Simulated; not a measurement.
Species: the ytterbium ion Yb2+. Configuration: [Kr] 4d10 4f14 5s1.75 5p6 5f0.25 (fractional occupations, a model configuration). All-electron calculation, Dirac Kohn-Sham, HCTH/407, spin-unpolarised, spherical densities, point nucleus; open shells fill j = l - 1/2 first. Program: a radial shooting solver on a logarithmic mesh with Libxc functionals.

Spin-orbit splittings of the eigenvalues, e(l+1/2) - e(l-1/2), with zeta = 2 splitting/(2l+1) and mean radii in bohr:

shell  occ.  splitting (eV)  zeta (eV)  <r> j=l-1/2  <r> j=l+1/2
2p        6            1047      698.0      0.06871      0.07621
3p        6           222.5      148.3       0.2060       0.2200
3d       10           48.72      19.49       0.1933       0.1976
4p        6           50.41      33.61       0.4953       0.5278
4d       10           9.194      3.678       0.5528       0.5643
4f       14           1.347     0.3848       0.7557       0.7741
5p        6           6.303      4.202        1.349        1.459
5f     0.25        0.007984   0.002281        6.459        6.476

Run time: the calculation behind this took 0.21 s of wall time on one thread (processor not recorded).
